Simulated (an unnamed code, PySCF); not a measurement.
iridium atom (Ir), quartet (core potentials on Ir). Base run: CASSCF(7,6)/def2-SVP run with PySCF.

PySCF was given this input:
```python
from pyscf import gto, scf, mcscf
import numpy

mol = gto.Mole()
mol.atom = '''
    Ir    0.00000000    0.00000000    0.00000000
'''
mol.basis = 'def2-svp'
mol.ecp = {'Ir': 'def2-svp'}
mol.spin = 3
mol.verbose = 4
mol.build()

mf = scf.ROHF(mol)
mf.kernel()
mc = mcscf.CASSCF(mf, 6, 7)
mc.fix_spin_(ss=3.75)
mc.kernel()
occ = numpy.linalg.eigvalsh(mc.fcisolver.make_rdm1(mc.ci, mc.ncas, mc.nelecas))[::-1]
ss = mc.fcisolver.spin_square(mc.ci, mc.ncas, mc.nelecas)[0]
print('natural occupations', occ.round(4), ' <S^2>', round(ss, 4))
```

Programs used: unnamed code, PySCF; a row that names a program was run with it.

Variants of this job, named by their change:

```json
[
 {"change": "base", "ΔE vs base (mEh)": "0.000", "natural occupations": "2.00 1.99 1.00 1.00 1.00 0.01", "<S^2> of the state": "3.75"},
 {"change": "active space = 9 electrons, 9 orbitals", "ΔE vs base (mEh)": "[?]", "natural occupations": "[?]", "<S^2> of the state": "3.75"},
 {"change": "code = unnamed; correction = SC-NEVPT2, all electrons", "ΔE vs base (mEh)": "-279.8", "natural occupations": "-", "<S^2> of the state": "-"},
 {"change": "code = unnamed", "ΔE vs base (mEh)": "[?]", "natural occupations": "-", "<S^2> of the state": "-"},
 {"change": "orbitals = fixed (CASCI); correction = SC-NEVPT2", "ΔE vs base (mEh)": "[?]", "natural occupations": "[?]", "<S^2> of the state": "3.75"},
 {"change": "active space = 5 electrons, 5 orbitals", "ΔE vs base (mEh)": "0.113", "natural occupations": "1.99 1.00 1.00 1.00 0.01", "<S^2> of the state": "3.75"},
 {"change": "active space = 7 electrons, 8 orbitals", "ΔE vs base (mEh)": "-23.258", "natural occupations": "1.99 1.99 1.00 1.00 1.00 0.01 0.01 0.01", "<S^2> of the state": "3.75"},
 {"change": "active space = 3 electrons, 4 orbitals", "ΔE vs base (mEh)": "7.288", "natural occupations": "1.00 1.00 1.00 0.00", "<S^2> of the state": "3.75"},
 {"change": "active space = 5 electrons, 7 orbitals", "ΔE vs base (mEh)": "-10.907", "natural occupations": "1.99 1.00 1.00 1.00 0.01 0.00 0.00", "<S^2> of the state": "3.75"},
 {"change": "fix_spin_ = off", "ΔE vs base (mEh)": "0.000", "natural occupations": "2.00 1.99 1.00 1.00 1.00 0.01", "<S^2> of the state": "3.75"},
 {"change": "state_average = 2 states", "ΔE vs base (mEh)": "0.728", "natural occupations": "-", "<S^2> of the state": "-"}
]
```

**Question.** Complete the blanks.

**Answer.** 
- active space = 9 electrons, 9 orbitals, ΔE vs base (mEh): -25.074
- active space = 9 electrons, 9 orbitals, natural occupations: 1.98 1.97 1.97 1.02 1.02 1.00 0.01 0.01 0.01
- code = unnamed, ΔE vs base (mEh): -9.309
- orbitals = fixed (CASCI); correction = SC-NEVPT2, ΔE vs base (mEh): -266.4
- orbitals = fixed (CASCI); correction = SC-NEVPT2, natural occupations: 2.00 2.00 1.00 1.00 1.00 0.00

Active orbitals are taken around the Fermi level unless the row says otherwise; CASSCF can end in different local minima, and two programs can end on different orbitals. State-averaged rows give the lowest state.

Open shells are given as the SCF converged; they aren't shown to be the lowest states, and a large step between rows can be another state.

The unnamed code warned in this series: the state or the total is in doubt.
